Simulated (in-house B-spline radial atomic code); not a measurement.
Orbital energies and mean radii along the 20-electron series, configuration 1s2 2s2 2p6 3s2 3p6 3d3/2(2). The effective charge is n√(-2ε), a non-relativistic measure. Computed with an all-electron radial atomic-structure program (B-spline basis): Dirac-Hartree-Fock, jj configuration that fills j = l - 1/2 first, finite nuclei.

```tsv
ion	Z	energy of 1s1/2 (Eh)	mean radius of 1s1/2 (bohr)	energy of 3p3/2 (Eh)	mean radius of 3p3/2 (bohr)	energy of 2p1/2 (Eh)	mean radius of 2p1/2 (bohr)	energy of 2s1/2 (Eh)	mean radius of 2s1/2 (bohr)	effective charge of 1s1/2
Ra68+	88	-4044.91	0.014563	-309.49	0.15447	-880.17	0.048902	-905.84	0.059986	89.943
Ac69+	89	-4154.94	0.01433	-318.18	0.15237	-906.81	0.048027	-933	0.058993	91.159
Th70+	90	-4266.89	0.014102	-326.99	0.15032	-934.04	0.047168	-960.72	0.05802	92.378
Pa71+	91	-4381.31	0.013876	-335.93	0.14832	-961.88	0.046323	-989.1	0.057061	93.609
U72+	92	?	?	?	?	?	?	?	?	?
Np73+	93	-4616.63	0.013437	-354.21	0.14446	-1019.48	0.044676	-1047.74	0.055197	96.09
Pu74+	94	?	?	?	?	?	?	?	?	?
Am75+	95	-4861.06	0.013013	-373	0.14077	-1079.74	0.043081	-1109.01	0.053398	98.601
Cm76+	96	-4987.32	0.012805	-382.6	0.13899	-1110.92	0.042302	-1140.76	0.052517	99.873
Bk77+	97	-5115.92	0.0126	-392.32	0.13725	-1142.83	0.041534	-1173.21	0.051651	101.15
Cf78+	98	?	?	?	?	?	?	?	?	?
Es79+	99	-5380.87	0.012199	-412.17	0.13388	-1208.93	0.04003	-1240.36	0.049961	103.74
Fm80+	100	-5517.34	0.012003	-422.3	0.13225	-1243.17	0.039294	-1275.11	0.049135	105.05
Md81+	101	-5656.72	0.011809	-432.56	0.13065	-1278.25	0.038567	-1310.7	0.04832	106.36
No82+	102	-5799	0.011617	-442.95	0.12909	-1314.19	0.037849	-1347.15	0.047517	107.69
Lr83+	103	-5944.07	0.011429	-453.48	0.12755	-1351.01	0.03714	-1384.43	0.046726	109.03
Rf84+	104	-6092.38	0.011242	-464.14	0.12605	-1388.77	0.03644	-1422.66	0.045945	110.38
Db85+	105	-6243.85	0.011057	-474.94	0.12458	-1427.5	0.035747	-1461.83	0.045173	111.75
Sg86+	106	-6398.58	0.010875	-485.88	0.12314	-1467.23	0.035061	-1501.97	0.044412	113.12
Bh87+	107	-6556.67	0.010694	-496.95	0.12173	-1508	0.034383	-1543.13	0.04366	114.51
```

(1) Fill in the row of U72+.

(2) Fill in the row of Pu74+.

(3) Fill in the row of Cf78+.

(4) How does the screening of 1s1/2 change?

Answers

(1) energy of 1s1/2 (Eh): -4497.59; mean radius of 1s1/2 (bohr): 0.013656; energy of 3p3/2 (Eh): -345.01; mean radius of 3p3/2 (bohr): 0.14637; energy of 2p1/2 (Eh): -990.36; mean radius of 2p1/2 (bohr): 0.045493; energy of 2s1/2 (Eh): -1018.06; mean radius of 2s1/2 (bohr): 0.056123; effective charge of 1s1/2: 94.843.

(2) energy of 1s1/2 (Eh): -4737.51; mean radius of 1s1/2 (bohr): 0.013224; energy of 3p3/2 (Eh): -363.54; mean radius of 3p3/2 (bohr): 0.1426; energy of 2p1/2 (Eh): -1049.26; mean radius of 2p1/2 (bohr): 0.043872; energy of 2s1/2 (Eh): -1078.01; mean radius of 2s1/2 (bohr): 0.054291; effective charge of 1s1/2: 97.34.

(3) energy of 1s1/2 (Eh): -5247.03; mean radius of 1s1/2 (bohr): 0.012398; energy of 3p3/2 (Eh): -402.18; mean radius of 3p3/2 (bohr): 0.13555; energy of 2p1/2 (Eh): -1175.49; mean radius of 2p1/2 (bohr): 0.040777; energy of 2s1/2 (Eh): -1206.4; mean radius of 2s1/2 (bohr): 0.0508; effective charge of 1s1/2: 102.44.

(4) Z less the effective charge goes from -1.94 at Z = 88 to -7.51 at Z = 107; as the effective charge is taken from the energy by the non-relativistic formula, relativistic binding enters this too.

Run times: 20 timed runs behind this took 0.2 to 0.3 s of wall time each (median 0.29 s), on one thread (processor not recorded).
